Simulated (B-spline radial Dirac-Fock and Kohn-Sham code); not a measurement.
X-ray lines that fill the L3 vacancy in Md⁺

System: mendelevium as Md⁺, [Rn] 5f13 6d1 (an excited configuration).

Method: independent-particle rates on relativistic LDA orbitals of the hole state (multipoles up to L = 3, Coulomb Auger matrix elements, transition energies from Dirac-Fock). Computed with a radial B-spline solver.

| line | multipole | energy (eV) | width (meV) | share (%) |
| --- | --- | --- | --- | --- |
| Lℓ (L3-M1) | E1 | 13909.0 | 285 | 5.17 |
| L3-M2 | E2 | 14346.6 | 3.83 | 0.0692 |
| L3-M3 | E2 | 15793.0 | 3.55 | 0.0642 |
| Lα2 (L3-M4) | E1 | 16463.9 | 414 | 7.49 |
| Lα1 (L3-M5) | E1 | 16736.7 | 3630 | 65.7 |
| Lβ6 (L3-N1) | E1 | 19325.5 | 74.1 | 1.34 |
| Lβ15 (L3-N4) | E1 | 20245.6 | 86.0 | 1.56 |
| Lβ2 (L3-N5) | E1 | 20315.9 | 800 | 14.5 |
| L3-N6 | E2 | – | 1.57 | 0.0284 |
| L3-N7 | E2 | – | 8.56 | 0.155 |
| Lβ7 (L3-O1) | E1 | 20880.2 | 20.5 | 0.371 |
| L3-O4 | E1 | 21194.9 | 18.5 | 0.334 |
| Lβ5 (L3-O5) | E1 | 21210.1 | 171 | 3.10 |
| L3-P1 | E1 | 21289.5 | 4.09 | 0.0740 |
| L3-O7 | E2 | 21352.1 | 1.11 | 0.0201 |

The listed lines hold 99.9 % of the radiative rate. A dash stands for an energy that rests on an unreliable hole state. The radiative width is 5.53 eV in the length form and 5.61 eV in the velocity form; the two differ because the transition energies are not eigenvalue differences of the potential that gave the orbitals.
